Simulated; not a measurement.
Relaxation of CH$_{5}$NOSi$_{2}$ (10 atoms, charge 0, multiplicity 1), to a largest force component of 0.02 eV/Å in at most 40 steps.

These are results of an electronic-structure code, UKS BLYP/STO-3G, not measurements.

```xyz
10
Properties=species:S:1:pos:R:3:forces:R:3
O -1.113 -1.699 2.183 -0.50 -0.65 1.56
C -1.350 -0.907 1.222 1.52 0.38 -1.28
Si -0.329 -1.112 -0.346 -0.80 -4.49 0.73
N 0.259 0.262 -1.046 -2.87 -2.40 -4.58
Si 0.921 1.355 -0.140 2.79 5.68 5.04
H -2.101 -0.088 1.208 -0.80 0.34 0.40
H 0.924 -1.976 -0.138 -1.04 0.32 0.20
H 0.707 0.124 -1.930 0.77 -0.64 -2.20
H 2.204 1.499 -0.819 0.34 0.99 -0.02
H -0.039 2.490 -0.190 0.59 0.47 0.16
```

**Question.** Where does it end, and by what steps?

**Answer.** It did not converge within its limit. Limits of this set-up: minimal basis. After 39 steps the energy has fallen by 4.457 eV; H6 moved furthest, 3.51 Å. Parted: C2–H6 (1.11 → 4.14 Å). Joined: Si5–H6 (3.61 → 1.46 Å).

```csv
step,energy less start (eV),largest force component (eV/Å),accepted
0,0.0000,5.679,yes
2,-1.5154,3.273,yes
4,-2.2146,0.700,yes
6,-2.6425,0.435,yes
8,-2.7873,0.228,yes
10,-2.7873,0.881,no
12,-2.8275,0.172,yes
14,-2.8767,0.707,yes
16,-2.9406,1.989,yes
18,-3.2398,1.825,yes
20,-3.6712,1.530,yes
22,-3.9779,1.360,yes
24,-4.2674,0.624,yes
26,-4.3879,0.677,yes
28,-4.4291,0.283,yes
30,-4.4412,0.024,yes
32,-4.4421,0.027,yes
34,-4.4471,0.194,yes
36,-4.4521,0.032,yes
38,-4.4569,0.063,yes
39,-4.4568,0.084,no
```

```xyz
10
Properties=species:S:1:pos:R:3
O -2.142 -1.603 1.919
C -1.209 -1.768 1.138
Si -0.700 -1.301 -0.720
N 0.607 -0.141 -0.537
Si 0.486 1.572 -0.119
H 0.846 1.825 1.278
H 0.107 -2.511 -1.015
H 1.593 -0.482 -0.658
H 1.389 2.366 -0.950
H -0.893 1.993 -0.332
```

The run took 2.3 min on 1 thread of Arm Neoverse V2, with other jobs on the host, peak memory 0.17 GiB.
